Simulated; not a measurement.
Reaction (formal exchange of groups at a B–C bond): `C=CB(C)N` + fluoromethane → `C=CB(N)CF` + CH₄

Isolated molecules relaxed with PBE0-D4/def2-TZVP; ΔE leaves out vibrations. CCSD(T)/CBS adds triple-zeta CCSD(T) − MP2 to the extrapolated MP2 energy (def2 sets, frozen cores). This one scheme is used for every species. DFT in def2-TZVPP. B3LYP here is the variant with VWN-RPA as its local correlation; programs differ in this. One conformer a species, not always the lowest.

```tsv
level	ΔE (kJ/mol)	difference from CCSD(T)/CBS
B3LYP-D4	4.3	-3.5
ωB97X-V	4.4	-3.4
ωB97M-V	4.4	-3.4
B2PLYP	6.0	-1.8
PBE0	6.5	-1.3
B3LYP	4.7	-3.1
HF/def2-TZVPP	8.6	0.8
MP2/def2-TZVPP	9.2	1.4
SCS-MP2/def2-TZVPP	8.9	1.1
CCSD/def2-TZVPP	7.7	-0.1
CCSD(T)/def2-TZVPP	7.4	-0.4
HF/def2-QZVPP	9.3	1.5
MP2/def2-QZVPP	9.7	1.9
SCS-MP2/def2-QZVPP	9.3	1.5
HF/CBS(def2)	9.4	1.6
MP2/CBS(def2)	9.6	1.8
CCSD(T)/CBS	7.8	0
```

Largest T1 diagnostic among the species: 0.012.

CCSD(T)/CBS has its own doubt, a few kJ/mol and more with outer-core shells, so smaller differences from it don't rank the levels.

Wall-clock times of runs on species here (5 to 13 atoms): PBE0-D4/def2-TZVPP single point (4 runs), 0.25 to 3.2 s each; CCSD(T)/def2-TZVPP single point (4 runs), 0.55 s to 5.8 min each. They ran on 2 to 4 threads of Arm Neoverse V1 (where recorded). Some hosts were shared with other jobs. The program was a development build.
